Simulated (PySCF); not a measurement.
Where the electron goes

Species: C₅H₁₂N₂Si.
Structure used (PBE0-D3(BJ)/def2-SVP), in Å, numbered top down from 1:
```
atom  x, y, z in Å
C1    -2.5342   -0.5475   -0.8015
C2    -1.5135   -1.0994   -0.1435
C3    -0.5492   -0.3639    0.7299
C4     0.9027   -0.4986    0.2709
C5     1.1309    0.0828   -1.1287
N6     2.5567    0.3249   -1.2511
Si7    3.2458    0.7182    0.2932
N8     1.8141    0.2234    1.1465
H9    -3.2022   -1.1442   -1.4283
H10   -2.7421    0.5253   -0.7317
H11   -1.3425   -2.1797   -0.2450
H12   -0.8044    0.7070    0.7832
H13   -0.6174   -0.7602    1.7600
H14    1.1520   -1.5819    0.2294
H15    0.5218    1.0060   -1.2322
H16    0.7702   -0.6268   -1.8922
H17    2.8651    0.7066   -2.1356
H18    3.5921    2.1591    0.5328
H19    4.4991   -0.0545    0.5865
H20    1.7953   -0.0600    2.1183
```

Computed with PySCF, TDDFT PBE0/def2-SVPD, vertical, gas phase, core orbitals frozen in the response.

Frontier orbitals with the atoms that hold most of them (Löwdin shares over 4%, at most four atoms; ? is withheld):

```json
{"orbital": "HOMO-3", "ε (eV)": "-9.42", "atoms": "Si7 26%, H19 15%, H18 12%, N6 9%"}
{"orbital": "HOMO-2", "ε (eV)": "-7.52", "atoms": "C1 36%, C2 33%, C3 7%"}
{"orbital": "HOMO-1", "ε (eV)": "-6.75", "atoms": "?"}
{"orbital": "HOMO", "ε (eV)": "?", "atoms": "N6 36%, N8 25%, C5 8%, C4 6%"}
{"orbital": "LUMO", "ε (eV)": "0.16", "atoms": "?"}
{"orbital": "LUMO+1", "ε (eV)": "0.43", "atoms": "Si7 34%, H19 13%, H18 13%, H20 8%"}
{"orbital": "LUMO+2", "ε (eV)": "0.73", "atoms": "Si7 27%, H17 9%, C5 9%, H20 5%"}
```

Task: Give the leading atoms of the LUMO.

Result: C1 (bonded to C and 2 H) 33%; C2 (bonded to 2 C and H) 32%; H10 (bonded to C) 6%; C3 (bonded to 2 C and 2 H) 6%. By element: carbon 71% or more, hydrogen 6% or more.

Task: Give the leading atoms of the HOMO-1.

Result: N8 (bonded to C, Si and H) 28%; N6 (bonded to C, Si and H) 20%; Si7 (bonded to 2 N and 2 H) 13%; H19 (bonded to Si) 7%. By element: nitrogen 49%, silicon 13%, hydrogen 7% or more.

Task: What is the HOMO energy, and the HOMO–LUMO gap?

Result: ε(HOMO) = -6.58 eV; the gap is 6.74 eV (0.2476 hartree).

Task: How does S1 compare with the orbital gap of 6.74 eV?

Result: S1 is at 5.71 eV (f = 0.010), 1.03 eV below the gap, made of HOMO→LUMO+1 (79%), HOMO→LUMO (9%). Its leading pair isn't HOMO and LUMO; the energies of that pair differ by 7.01 eV. 

Task: Give energy, strength and leading configuration of S1 and S4, and follow the Löwdin shares of the leading atoms from the occupied to the empty orbital.

Result: 
- S1 (5.71 eV, f 0.010), HOMO→LUMO+1 (79%): N6 36% → at most 9%, N8 25% → at most 9%, Si7 at most 6% → 34%, H19 at most 6% → 13%
- S4 (6.06 eV, f 0.0026), HOMO-1→LUMO (76%): N8 28% → at most 6%, N6 20% → at most 6%, C1 at most 8% → 33%, C2 at most 8% → 32%

One conformer stands for the species.

Time and hardware: the TDDFT PBE0/def2-SVPD run behind this (20 atoms in its input) took 65 s (wall time) on one thread of Arm Neoverse V2, with a peak memory of 1.1 GiB. The host was shared with other jobs.
